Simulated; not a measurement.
Reactions of BFH5NSi, SMILES `N[SiH2]BF`.

Calculated with an electronic-structure code (gas phase, PBE0-D4/def2-TZVP geometries, no zero-point term in ΔE). CBS: MP2 limit from def2 TZ/QZ plus the TZ coupled-cluster correction, frozen cores. This one scheme is used for every species. Functionals use def2-TZVPP. def2 core potentials past Kr. For Br, Ge, Sn outer-core shells are correlated without core-valence functions, which leaves a few kJ/mol of doubt a bond. Scalar relativity is left out up to krypton. Each species was taken in one conformer, which may not be the lowest.

| reaction | HF/CBS(def2) (kJ/mol) | B2PLYP (kJ/mol) | ωB97M-V (kJ/mol) | MP2/CBS(def2) (kJ/mol) | CCSD(T)/CBS(def2) (kJ/mol) |
| --- | --- | --- | --- | --- | --- |
| `N[SiH2]BF` + SiH₄ → `FB[SiH2][SiH3]` + NH₃ | 54 | 35 | 35 | 36 | 30 |
| `N[SiH2]BF` + HCl → `FB[SiH2]Cl` + NH₃ | -54 | -53 | -54 | -57 | -54 |
| `N[SiH2]BF` → `BN[SiH2]F` | -189 | -181 | -180 | -190 | -181 |
| `N[SiH2]BF` + `O=C(O)[CH2][GeH3]` → `FB[CH2][GeH3]` + `N[SiH2]C(=O)O` | -56 | -65 | -66 | -69 | -63 |
| `N[SiH2]BF` + `B[CH2][GeH3]` → `N[SiH2][GeH3]` + `BCBF` | -66 | -66 | -69 | -65 | -63 |
| `N[SiH2]BF` + `N[CH2][SnH3]` → `FBN[CH2][SnH3]` + `N[SiH3]` | -181 | -181 | -180 | -184 | -177 |
| `N[SiH2]BF` → `FBN[SiH3]` | -177 | -170 | -171 | -173 | -167 |
| `N[SiH2]BF` + CH₄ → `CB[SiH2]N` + H–F | 154 | 145 | 139 | 130 | 132 |
| `N[SiH2]BF` + H₂S → `N[SiH2]S` + `BF` | -103 | -98 | -98 | -110 | -98 |
| `N[SiH2]BF` + `ClBBr` → `FB[SiH2]Cl` + `NBBr` | -110 | -105 | -107 | -104 | -104 |

Largest T1 diagnostic: 0.015, for `N[SiH2]C(=O)O`.

Wall times of runs on species here (2 to 12 atoms): PBE0-D4/def2-TZVPP single point (25 runs), 0.15 to 6.5 s each; wB97M-V/def2-TZVPP single point (25 runs), 0.55 to 25 s each; PBE0-D4/def2-TZVP relaxation (25 runs), 0.6 s to 2.5 min each; PBE0-D4/def2-TZVP vibrational analysis (23 runs), 1.2 s to 3.5 min each. They ran on 2 to 4 threads of various AMD EPYC, Arm Neoverse and Intel Xeon processors (where recorded). Some hosts were shared, and the program was a development build.
